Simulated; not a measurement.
Basis sets compared for Gd(SMe)3 (C₃H₉GdS₃). The state is a octet with charge 0. Geometry PBE-D4/def2-SVP. The program on 4 threads of Arm Neoverse V2 on a shared host; times are rough, and most runs start from earlier orbitals.

Cartesian coordinates in Å:
```
Gd -0.245 -0.723 -0.939
S -1.727 -2.222 0.521
C -1.747 -0.681 1.531
H -1.054 0.137 1.169
H -1.403 -0.889 2.563
H -2.763 -0.244 1.561
S -1.532 0.803 -2.520
C 0.049 1.706 -2.804
H 0.927 1.259 -2.266
H -0.034 2.750 -2.446
H 0.295 1.708 -3.883
S 1.734 0.427 0.239
C 1.851 -0.814 1.599
H 1.104 -1.634 1.502
H 1.684 -0.315 2.574
H 2.862 -1.267 1.601
```

In the def2 sets Gd takes a core potential; there is no spin–orbit coupling.

```
           level  functions  energy (Eh)  HOMO (eV)  LUMO (eV)  wall time
 PBE-D4/def2-SVP        218   -2078.9214      -5.25      -3.65        9 s
PBE0-D4/def2-SVP        218   -2078.9552      -6.42      -2.18       14 s
```

Q: Estimate the rows for PBE-D4/def2-TZVP (with forces), PBE0-D4/def2-TZVP.

A: 
```
                         level  functions  energy (Eh)  HOMO (eV)  LUMO (eV)  wall time
PBE-D4/def2-TZVP (with forces)        350   -2079.4898      -5.39      -3.78       19 s
             PBE0-D4/def2-TZVP        350   -2079.5126      -6.52      -2.21       44 s
```
